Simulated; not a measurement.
Species: Po XLIII. Configuration: [Kr] 4d6. Method: scalar-relativistic Kohn-Sham, BLYP, spin-unpolarised, spherical densities, point nucleus; computed with a radial shooting solver on a logarithmic mesh with Libxc functionals.

Unscreened Slater integrals over Kohn-Sham orbitals (hartree). Empty in this configuration: 4f.

integral     value
F0(4d,4d)   2.5186
F2(4d,4d)   1.2832
F4(4d,4d)  0.87457
F0(4d,4p)   2.5122
F2(4d,4p)   1.2864
G1(4d,4p)   1.5976
G3(4d,4p)   1.0247
F0(4d,4s)   2.5627
G2(4d,4s)   1.2782
F0(4d,3d)   3.2283
F2(4d,3d)  0.95435
F4(4d,3d)  0.47984
G0(4d,3d)  0.30064
G2(4d,3d)  0.38563
G4(4d,3d)  0.30477
F0(4d,4f)   2.5938
F2(4d,4f)   1.2945
F4(4d,4f)  0.84153
G1(4d,4f)   1.2989
G3(4d,4f)  0.90789
G5(4d,4f)  0.67089
F0(4p,4p)   2.5132
F2(4p,4p)   1.3084
F0(4p,4s)   2.5622
G1(4p,4s)   1.7256
F0(4p,3d)   3.1883
F2(4p,3d)  0.91183
G1(4p,3d)  0.29322
G3(4p,3d)  0.29711
F0(4p,4f)   2.5902
F2(4p,4f)   1.3077
G2(4p,4f)   1.0168
G4(4p,4f)  0.75340
F0(4s,4s)   2.6164
F0(4s,3d)   3.2807
G2(4s,3d)  0.31111
F0(4s,4f)   2.6524
G3(4s,4f)  0.92449
F0(3d,3d)   5.9137
F2(3d,3d)   3.0252
F4(3d,3d)   1.9492
F0(3d,4f)   3.3713
F2(3d,4f)   1.1505
F4(3d,4f)  0.62439
G1(3d,4f)   1.0462
G3(3d,4f)  0.62328
G5(3d,4f)  0.43347
F0(4f,4f)   2.7348
F2(4f,4f)   1.4758
F4(4f,4f)  0.97055
F6(4f,4f)  0.71265

Derived for the open shells (J is the average intra-shell exchange parameter used in DFT+U). 4d: Racah B = F2/49 - 5 F4/441 = 0.01627 hartree, C = 35 F4/441 = 0.06941 hartree, C/B = 4.27, F4/F2 = 0.682, J = (F2 + F4)/14 = 0.1541 hartree.

Timing: the run behind this took 0.15 s on one thread (processor not recorded).
